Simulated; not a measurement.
Correlation energies from several functionals, in hartree. Species: U56+ [Kr]; Re+ [Xe] 4f14 5d5 6s1; Ca [Ar] 4s2; Cm86+ [Ne]; Am [Rn] 5f7 7s2. All-electron calculation, non-relativistic Kohn-Sham, PBE, spin-polarised, spherical densities, point nucleus. Program: a radial shooting solver on a logarithmic mesh with Libxc functionals. Every spin shell is full or empty, so the densities are truly spherical. Functionals are evaluated on that one density, not self-consistently.

PW92: U56+ -4.6560; Re+ -7.6098; Ca -1.5764; Cm86+ -1.5079; Am -10.017
VWN5: U56+ -4.6707; Re+ -7.6421; Ca -1.5834; Cm86+ -1.5110; Am -10.056
Wigner: U56+ -2.0042; Re+ -3.8553; Ca -1.0191; Cm86+ -0.56087; Am -5.0428
Chachiyo: U56+ -4.6287; Re+ -7.5215; Ca -1.5489; Cm86+ -1.5039; Am -9.9052
PBE: U56+ -2.1394; Re+ -4.4457; Ca -0.77391; Cm86+ -0.45173; Am -5.9723
PBEsol: U56+ -2.4675; Re+ -4.9838; Ca -0.90015; Cm86+ -0.54475; Am -6.6658
P86: U56+ -2.7921; Re+ -4.9944; Ca -0.88923; Cm86+ -1.0661; Am -6.7025
AM05: U56+ -4.3366; Re+ -7.1665; Ca -1.4325; Cm86+ -1.3674; Am -9.4709
TPSS: U56+ -2.1440; Re+ -4.4381; Ca -0.77939; Cm86+ -0.45594; Am -5.9702
revTPSS: U56+ -2.1579; Re+ -4.4752; Ca -0.79925; Cm86+ -0.46089; Am -6.0185
SCAN: U56+ -2.1653; Re+ -4.4949; Ca -0.77301; Cm86+ -0.44541; Am -6.0411
B95: U56+ -3.1622; Re+ -5.5020; Ca -0.91181; Cm86+ -0.82151; Am -7.4560
Tao-Mo: U56+ -2.0718; Re+ -4.3408; Ca -0.71722; Cm86+ -0.41740; Am -5.8558

Run times: 5 timed runs behind this took 0.11 to 0.39 s of wall time each (median 0.2 s), on one thread (processor not recorded).
